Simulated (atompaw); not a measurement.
## Building the PAW (atompaw) potential for oxygen (PBE, scalar-relativistic).

atompaw 4.2.0.5 input, output lines left out:

```
O 8
GGA-PBE scalarrelativistic loggrid 1500 logderivrange -4 5 226
2 2 0 0 0 0
2 1 4
0 0 0
c
v
v
1
1.35 1.15 0.95 0.70
y
1.1
n
y
-0.05
n
modrrkj vanderbiltortho besselshape
2 0 ultrasoft
1.35
1.35
1.35
1.35
```

All-electron outer shells of the reference configuration (PBE, scalar-relativistic, ld1.x):

```json
{"shell": "1s", "level (eV)": "-514.70", "outermost node (bohr)": "–", "outermost maximum (bohr)": "0.13"}
{"shell": "2s", "level (eV)": "-23.96", "outermost node (bohr)": "0.28", "outermost maximum (bohr)": "0.87"}
{"shell": "2p", "level (eV)": "-9.03", "outermost node (bohr)": "–", "outermost maximum (bohr)": "0.82"}
```

(1) Does the generator finish with these settings?

## Answers

(1) No. atompaw 4.2.0.5 stopped with "atompaw: The overlap operator has at least one negative eigenvalue!": the overlap operator built from these waves and projectors is not positive definite.

The atompaw run behind this lasted 1.2 s of wall time on one thread (processor not recorded).
